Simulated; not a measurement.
At61+, 24 electrons, occupied as [Ar] 3d4 4p2 (not the ground configuration). Calculated with a radial shooting solver on a logarithmic mesh with Libxc functionals: scalar-relativistic Kohn-Sham, PBE, spin-polarised, spherical densities, point nucleus; open shells are filled with parallel spins first (spin-orbit coupling, left out, can overturn this in heavy ions).

Normalised radial functions P(r) = r R(r), r in bohr:

```
   r/bohr * 3s up, o 3p up (the largest magnitude, 2.87, reaches the edge; | marks zero, & curves that meet)
0.0009499                             o   *
 0.001071                             o    *
 0.001198                             o    *
 0.001351                             o    *
 0.001523                             o     *
 0.001703                             o     *
 0.001921                             o      *
 0.002165                             |o     *
 0.002442                             |o      *
 0.002731                             |o      *
 0.003079                             |o       *
 0.003472                             |o       *
 0.003883                             |o       *
 0.004378                             | o       *
 0.004936                             | o       *
 0.005566                             | o       *
 0.006225                             |  o      *
 0.007019                             |  o      *
 0.007914                             |   o     *
 0.008852                             |    o   *
 0.009981                             |     o *
  0.01125                             |      &
  0.01269                             |     * o
  0.01419                             |   *    o
    0.016                             | *       o
  0.01804                             *          o
  0.02018                          *  |           o
  0.02275                        *    |             o
  0.02565                     *       |              o
  0.02892                  *          |               o
  0.03235                *            |               o
  0.03648              *              |               o
  0.04113             *               |              o
    0.046             *               |            o
  0.05186               *             |          o
  0.05848                  *          |      o
  0.06593                      *      |  o
  0.07375                           & |
  0.08315                     o       |    *
  0.09375                o            |           *
   0.1049           o                 |                 *
   0.1182      o                      |                      *
   0.1333    o                        |                         *
   0.1503   o                         |                          *
   0.1681    o                        |                         *
   0.1895       o                     |                      *
   0.2137          o                  |                  *
    0.239               o             |             *
   0.2695                   o         |         *
   0.3039                       o     |     *
   0.3426                         o   |  *
   0.3832                           o | *
   0.4321                            o|*
   0.4872                             &
   0.5449                             &
   0.6144                             &
   0.6927                             &
    0.781                             &
   0.8736                             &
    0.985                             &
```

3s up: eigenvalue -8116.8 eV, 2 radial nodes at r = 0.0179, 0.0760 bohr, <r> = 0.159 bohr, 90 % of the charge inside 0.232 bohr. 3p up: eigenvalue -7368.8 eV, 1 radial node at r = 0.0705 bohr, <r> = 0.159 bohr, 90 % of the charge inside 0.237 bohr.

The run behind this took 0.13 s on one thread (processor not recorded).
